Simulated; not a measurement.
Consider the ligand exchange at the Si–O bond: `O[SiH]([SiH3])CCl` + NH₃ → `N[SiH]([SiH3])CCl` + H₂O.

Calculated with an electronic-structure code (gas phase, PBE0-D4/def2-TZVP geometries, no zero-point term in ΔE). CCSD(T)/CBS is the MP2 limit (def2-TZVPP, def2-QZVPP) plus CCSD(T) − MP2 in def2-TZVPP, frozen cores. This one scheme is used for every species. Functionals use def2-TZVPP. B3LYP here is the variant with VWN-RPA as its local correlation; programs differ in this. Each species was taken in one conformer, which may not be the lowest.

`O[SiH]([SiH3])CCl`:

Z-matrix (Å, degrees):
```
Si
Si 1 2.342
C 1 1.887 2 110.9
O 1 1.647 2 107.2 3 119.6
H 1 1.491 2 111.3 3 -117.9
H 2 1.489 1 109.0 3 60.2
H 2 1.488 1 110.6 3 -59.0
H 2 1.486 1 110.9 3 179.8
Cl 3 1.793 1 107.9 2 172.2
H 3 1.090 1 112.7 2 54.2
H 3 1.091 1 112.6 2 -69.3
H 4 0.961 1 115.7 2 -171.5
```

NH₃:

```xyz
4

N     0.245   -0.139   -0.011
H    -0.416   -0.589    0.611
H     0.368    0.809    0.321
H    -0.196   -0.081   -0.921
```

`N[SiH]([SiH3])CCl`:

Cartesian coordinates in Å:
```
N -0.654 -1.560 1.009
Si 0.367 -0.325 0.393
Si -0.744 1.737 0.513
C 0.904 -0.613 -1.401
Cl 1.927 0.764 -1.909
H -1.639 -1.605 0.811
H -0.296 -2.433 1.357
H 1.614 -0.329 1.203
H 0.167 2.883 0.267
H -1.838 1.774 -0.500
H -1.361 1.894 1.859
H 0.058 -0.663 -2.087
H 1.496 -1.523 -1.516
```

H₂O:

Z-matrix (Å, degrees):
```
O
H 1 0.960
H 1 0.960 2 105.1
```

| level | ΔE (kJ/mol) | difference from CCSD(T)/CBS |
| --- | --- | --- |
| PBE-D4 | 41.5 | -0.1 |
| r2SCAN-D4 | 46.7 | 5.1 |
| PBE0-D4 | 40.9 | -0.7 |
| B3LYP-D4 | 44.7 | 3.1 |
| ωB97X-V | 44.6 | 3.0 |
| ωB97M-V | 43.8 | 2.2 |
| B2PLYP | 47.6 | 6.0 |
| PBE | 44.4 | 2.8 |
| r2SCAN | 47.5 | 5.9 |
| PBE0 | 43.5 | 1.9 |
| B3LYP | 49.3 | 7.7 |
| HF/def2-TZVPP | 52.1 | 10.5 |
| MP2/def2-TZVPP | 42.4 | 0.8 |
| SCS-MP2/def2-TZVPP | 45.0 | 3.4 |
| CCSD/def2-TZVPP | 45.0 | 3.4 |
| CCSD(T)/def2-TZVPP | 44.3 | 2.7 |
| HF/def2-QZVPP | 52.0 | 10.4 |
| MP2/def2-QZVPP | 40.8 | -0.8 |
| SCS-MP2/def2-QZVPP | 43.5 | 1.9 |
| HF/CBS(def2) | 52.0 | 10.4 |
| MP2/CBS(def2) | 39.7 | -1.9 |
| CCSD/CBS(def2) | 42.3 | 0.7 |
| CCSD(T)/CBS | 41.6 | 0 |

Largest T1 diagnostic among the species: 0.011.

In def2-TZVPP, CCSD(T) changes the Hartree–Fock value by −7.8 kJ/mol (the triples alone add −0.7 kJ/mol) and MP2 changes it by −9.7 kJ/mol. The D4 term adds −4.6 kJ/mol with B3LYP and −2.6 kJ/mol with PBE0; it sums over pairs of atoms, weighted by their polarisabilities, and B3LYP, whose exchange is more repulsive, gets the larger term.

CCSD(T)/CBS has its own doubt, a few kJ/mol and more with outer-core shells, so smaller differences from it don't rank the levels.

Wall times of runs on species here (3 to 13 atoms): B97M-V/def2-TZVPP single point (2 runs), 0.55 to 1.2 s each on 2 threads; PBE-D4/def2-TZVPP single point (4 runs), 0.25 to 3.3 s each on 2 to 4 threads; r2SCAN-D4/def2-TZVPP single point (4 runs), 0.45 to 7 s each on 2 to 4 threads; wB97M-V/def2-TZVPP single point (4 runs), 0.55 to 15 s each on 2 to 4 threads; MP2/def2-QZVPP single point (2 runs), 14 to 30 s each on 4 threads; CCSD(T)/def2-TZVPP single point (4 runs), 0.3 s to 4.3 min each on 2 to 4 threads. They ran on various AMD EPYC and Arm Neoverse processors (where recorded). Some hosts were shared, and the program was a development build.
